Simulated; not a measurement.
The numbers below are computed, except where a source is named.
Ga+, 30 electrons, occupied as [Ar] 3d10 4s2 (the NIST ground configuration).

Code: a radial shooting solver on a logarithmic mesh with Libxc functionals. Model: Dirac Kohn-Sham, BLYP, spin-unpolarised, spherical densities, finite nucleus; Fermi nuclear charge, rms radius 3.9973 fm.

Energy parts (hartree):
total: -1944.18872
kinetic: 1982.90046
electron-nucleus: -4681.65429
Hartree: 830.31187
exchange-correlation: -75.74676

Orbitals (lengths in bohr, moments of r in powers of bohr; r(90%) holds 90 % of the orbital's charge):
[
 {"orbital": "1s1/2", "occ.": "2", "eigenvalue (hartree)": "-376.2413", "r(90%)": "0.0868", "<1/r>": "31.30", "<r>": "0.04860"},
 {"orbital": "2s1/2", "occ.": "2", "eigenvalue (hartree)": "-46.68294", "r(90%)": "0.337", "<1/r>": "6.884", "<r>": "0.2176"},
 {"orbital": "2p1/2", "occ.": "2", "eigenvalue (hartree)": "-41.37021", "r(90%)": "0.308", "<1/r>": "6.845", "<r>": "0.1883"},
 {"orbital": "2p3/2", "occ.": "4", "eigenvalue (hartree)": "-40.35299", "r(90%)": "0.313", "<1/r>": "6.670", "<r>": "0.1918"},
 {"orbital": "3s1/2", "occ.": "2", "eigenvalue (hartree)": "-5.73541", "r(90%)": "0.977", "<1/r>": "2.193", "<r>": "0.6518"},
 {"orbital": "3p1/2", "occ.": "2", "eigenvalue (hartree)": "-4.01928", "r(90%)": "1.04", "<1/r>": "2.063", "<r>": "0.6719"},
 {"orbital": "3p3/2", "occ.": "4", "eigenvalue (hartree)": "-3.88567", "r(90%)": "1.05", "<1/r>": "2.020", "<r>": "0.6828"},
 {"orbital": "3d3/2", "occ.": "4", "eigenvalue (hartree)": "-1.01451", "r(90%)": "1.39", "<1/r>": "1.658", "<r>": "0.8047"},
 {"orbital": "3d5/2", "occ.": "6", "eigenvalue (hartree)": "-0.99750", "r(90%)": "1.40", "<1/r>": "1.646", "<r>": "0.8109"},
 {"orbital": "4s1/2", "occ.": "2", "eigenvalue (hartree)": "-0.60146", "r(90%)": "3.34", "<1/r>": "0.5885", "<r>": "2.218"}
]

The highest occupied level is 4s1/2 at -16.366 eV. Summed over all electrons, <r^2> = 24.50 bohr^2, which gives a Langevin (diamagnetic) susceptibility term of -19.4 x 10^-6 cm^3/mol. The electron density at the nucleus is 2.826e+04 e/bohr^3. The density falls to 0.001 e/bohr^3 at r = 3.75 bohr.

The run behind this took 0.11 s of wall time on one thread (processor not recorded).
